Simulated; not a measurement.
One change: `C=N[BH][AlH][NH2]` becomes `[NH2][AlH][BH]F`.

PBE0-D4/def2-TZVP geometries, multiplicity 1. Each molecule was computed in one conformer, which needn't be the lowest.

| property | `C=N[BH][AlH][NH2]` |
| --- | --- |
| HOMO–LUMO gap (PBE0/def2-TZVPP) / eV | 5.62 |
| HOMO energy (PBE/def2-TZVPP) / eV | -5.80 |
| HOMO energy (ωB97M-V/def2-TZVPP) / eV | -8.83 |
| HOMO–LUMO gap (PBE/def2-TZVPP) / eV | 3.80 |
| size of the dipole moment (PBE/def2-TZVPP) / D | 2.56 |
| HOMO–LUMO gap (B3LYP/def2-TZVPP) / eV | 5.27 |

(1) What does the change do to each property? (An estimate is asked.)

Results:

(1) Computed: 
```csv
property,`[NH2][AlH][BH]F`,shift
HOMO–LUMO gap (PBE0/def2-TZVPP) / eV,5.11,-0.51
HOMO energy (PBE/def2-TZVPP) / eV,-5.94,-0.14
HOMO energy (ωB97M-V/def2-TZVPP) / eV,-9.36,-0.53
HOMO–LUMO gap (PBE/def2-TZVPP) / eV,2.97,-0.83
size of the dipole moment (PBE/def2-TZVPP) / D,1.07,-1.49
HOMO–LUMO gap (B3LYP/def2-TZVPP) / eV,4.74,-0.53
```

With PBE0 the HOMO falls by 0.38 eV and the LUMO falls by 0.89 eV, so the gap narrows by about 0.51 eV. PBE moves the HOMO by -0.14 eV and ωB97M-V by -0.53 eV. The zero-point energy changes by -75.8 kJ/mol with -9 modes. Dipoles are sizes alone; their direction can turn.

B3LYP here is the variant with VWN-RPA as its local correlation; programs differ in this.

Positive LUMOs are unbound, so they and the gaps depend on the basis.

Wall times of runs on species here (8 to 11 atoms): PBE0-D4/def2-TZVPP single point (2 runs), 2.2 to 2.8 s each; B97M-V/def2-TZVPP single point (2 runs), 7 to 8 s each; PBE0-D4/def2-TZVP relaxation (2 runs), 21 to 57 s each; PBE0-D4/def2-TZVP vibrational analysis (2 runs), 89 s to 1.9 min each. They ran on 2 to 4 threads of Arm Neoverse V1 (where recorded). Some hosts were shared with other jobs. The program was a development build.
